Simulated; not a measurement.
Kinetic energies: the exact non-interacting value of the Kohn-Sham orbitals and orbital-free approximations, as 100 (|E| - |E exact|)/|E exact|, negative where the magnitude is too small. Species: N5+ [He]; Am [Rn] 5f7 7s2; Cd+ [Kr] 4d10 5s1. Calculated with a radial shooting solver on a logarithmic mesh with Libxc functionals: non-relativistic Kohn-Sham, PBE, spin-polarised, spherical densities, point nucleus. Every spin shell is full or empty, so the densities are truly spherical. Functionals are evaluated on that one density, not self-consistently.

[
 {"functional": "exact (hartree)", "N5+": "44.6597", "Am": "27694.9", "Cd+": "5464.50"},
 {"functional": "Thomas-Fermi", "N5+": "-8.85", "Am": "-4.35", "Cd+": "-5.35"},
 {"functional": "von Weizsacker", "N5+": "0.00", "Am": "-66.59", "Cd+": "-57.88"},
 {"functional": "TF + vW", "N5+": "+91.15", "Am": "+29.06", "Cd+": "+36.77"},
 {"functional": "TF + vW/9", "N5+": "+2.26", "Am": "-0.64", "Cd+": "-0.67"},
 {"functional": "LC94", "N5+": "+1.80", "Am": "+0.04", "Cd+": "+0.08"},
 {"functional": "Perdew 92", "N5+": "+2.28", "Am": "-0.63", "Cd+": "-0.66"},
 {"functional": "Pearson", "N5+": "-2.75", "Am": "-0.77", "Cd+": "-0.92"},
 {"functional": "LKT", "N5+": "+61.91", "Am": "+14.93", "Cd+": "+19.50"},
 {"functional": "PG1", "N5+": "+54.51", "Am": "+11.62", "Cd+": "+15.33"},
 {"functional": "DePristo-Kress", "N5+": "+2.35", "Am": "-0.19", "Cd+": "-0.08"},
 {"functional": "Ernzerhof", "N5+": "+6.04", "Am": "-0.45", "Cd+": "-0.38"}
]

Cost: 3 timed runs behind this took 0.12 to 0.5 s of wall time each, on one thread of Arm Neoverse N1. The hosts were shared, so the times are rough.
